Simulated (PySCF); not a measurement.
One of the candidates below gave these computed data.

All candidates are C7H7OP.

- 1H NMR: chemical shifts (computed TMS as zero) by class: 10.25 (1 H), 9.41 (1 H), 8.16 (1 H), 8.07 (1 H), 2.73 (3 H) ppm [GIAO PBE0/pcSseg-1]
- Dipole: 5.02 D [CAM-B3LYP/def2-SVPD]
- NMR, other nuclei: isotropic shieldings of nuclei other than C and H, by class: -324 (1 O), 68 (1 P) ppm [GIAO PBE0/pcSseg-1]
- Polarisability: 109.6 au [CAM-B3LYP/def2-SVPD]
- 13C NMR: chemical shifts (computed TMS as zero) by class: 197.3 (1 C), 175.8 (1 C), 168.8 (1 C), 145.2 (1 C), 144.9 (1 C), 143.6 (1 C), 26.2 (1 C) ppm [GIAO PBE0/pcSseg-1]
- UV, first state: lowest singlet excitation: 3.55 eV (349 nm, f = 0.002) [TDDFT CAM-B3LYP/def2-SVPD]
- Rotational structure: rotational constants A, B, C: 2.635, 1.074, 0.766 GHz [GFN2-xTB]

The electronic properties come from PySCF, for the isolated species, density fitting. Levels stand in brackets. Geometry: GFN2-xTB, one conformer, isolated molecule. GFN2-xTB frequencies show an imaginary mode (24i cm⁻¹), so this geometry is no minimum at that level. NMR classes are plain means over equivalent atoms (diastereotopic ones count apart unless rotation or inversion swaps them), as if these changed places fast.

Task: Which candidate is it?
A. `Cc1ccpc(C=O)c1`
B. `Cc1cccpc1C=O`
C. `C#Cc1pc(C)oc1C`
D. `Cc1cpccc1C=O`
E. `C=Cc1ocpc1C=C`

Result: A. It is `Cc1ccpc(C=O)c1`. Numbering: `[CH3:1][c:2]1[cH:3][cH:4][p:5][c:6]([CH:7]=[O:8])[cH:9]1`. 7 carbons fall into 7 classes; from least to most shielded: aldehyde carbon [C7] (197.3 ppm), substituted aromatic carbon [C6] (175.8 ppm), aromatic CH carbon [C4] (168.8 ppm), aromatic CH carbon [C9] (145.2 ppm), substituted aromatic carbon [C2] (144.9 ppm), aromatic CH carbon [C3] (143.6 ppm), benzylic-type carbon [C1] (26.2 ppm). Hydrogen classes from least to most shielded: 1 H on an aldehyde carbon, C7 (10.25 ppm), 1 H on an aromatic CH carbon, C4 (9.41 ppm), 1 H on an aromatic CH carbon, C3 (8.16 ppm), 1 H on an aromatic CH carbon, C9 (8.07 ppm), 3 H on a benzylic-type carbon, C1 (2.73 ppm, a mean of values up to 0.6 ppm apart in this geometry). The other shieldings belong to: -324 ppm, aldehyde oxygen [O8]; 68 ppm, phosphorus bonded to 2 C [P5]. S1 is mainly HOMO−1→LUMO (weight 0.82); the largest Löwdin shares of the orbital it empties are 0.42 on the aldehyde oxygen, 0.24 on the phosphorus bonded to 2 C, 0.10 on a substituted aromatic carbon and 0.10 on the aldehyde carbon, of the orbital it fills 0.23 on the phosphorus bonded to 2 C, 0.14 on a substituted aromatic carbon, 0.14 on the aldehyde carbon and 0.13 on the aldehyde oxygen. The optimised geometry has point group Cs and is an asymmetric top.

The others, at the same levels:
- `Cc1cccpc1C=O` fails: its computed 13C shifts are 199.9 (1 C), 170.9 (1 C), 162.7 (1 C), 157.3 (1 C), 140.5 (1 C), 138.7 (1 C), 30.2 (1 C) ppm, 1H shifts are 10.67 (1 H), 9.36 (1 H), 8.15 (1 H), 7.75 (1 H), 3.13 (3 H) ppm and rotational constant A is 2.280 GHz (against 2.635 GHz).
- `C=Cc1ocpc1C=C` fails: its computed 13C shifts are 189.0 (1 C), 162.1 (1 C), 148.3 (1 C), 135.7 (1 C), 129.7 (1 C), 123.0 (1 C), 121.9 (1 C) ppm, 1H shifts are 8.77 (1 H), 7.09 (1 H), 7.04 (1 H), 6.57 (1 H), 6.31 (1 H), 5.66 (1 H), 5.60 (1 H) ppm and rotational constant A is 2.103 GHz (against 2.635 GHz).
- `Cc1cpccc1C=O` fails: its computed 13C shifts are 195.0 (1 C), 167.1 (1 C), 163.4 (1 C), 149.4 (1 C), 138.2 (1 C), 135.3 (1 C), 25.6 (1 C) ppm, 1H shifts are 10.84 (1 H), 9.30 (1 H), 9.10 (1 H), 8.99 (1 H), 3.03 (3 H) ppm and rotational constant A is 2.347 GHz (against 2.635 GHz).
- `C#Cc1pc(C)oc1C` fails: its computed 13C shifts are 203.9 (1 C), 171.7 (1 C), 124.0 (1 C), 93.5 (1 C), 82.1 (1 C), 21.4 (1 C), 17.2 (1 C) ppm, 1H shifts are 3.15 (1 H), 2.73 (3 H), 2.68 (3 H) ppm and rotational constant A is 2.503 GHz (against 2.635 GHz).

Each candidate is one conformer, not necessarily the lowest. Dipoles, sizes and rotational constants follow the conformer. The torsions of the flexible species, by atom-mapped SMILES:
- `[CH3:1][c:2]1[cH:3][cH:4][p:5][c:6]([CH:7]=[O:8])[cH:9]1`: P5–C6–C7–O8 0°
- `[CH3:1][c:2]1[cH:3][cH:4][cH:5][p:6][c:7]1[CH:8]=[O:9]`: P6–C7–C8–O9 180°
- `[CH2:1]=[CH:2][c:3]1[o:4][cH:5][p:6][c:7]1[CH:8]=[CH2:9]`: C1–C2–C3–O4 0°, P6–C7–C8–C9 0°
- `[CH3:1][c:2]1[cH:3][p:4][cH:5][cH:6][c:7]1[CH:8]=[O:9]`: C6–C7–C8–O9 0°

Timing: 9 timed runs behind this (inputs of 16 atoms) needed 29 s to 2.1 min of wall time each (median 49 s), on one thread of various Arm Neoverse and Intel Xeon processors (where recorded). Of these: PBE0/pcSseg-1 NMR shielding (5 runs), 29 s to 2 min each; TDDFT PBE0/def2-SVPD (2 runs), 47 to 56 s each; TDDFT CAM-B3LYP/def2-SVPD, 2.1 min. The times give a sense of scale, and aren't a controlled comparison. Some hosts were shared with other jobs.
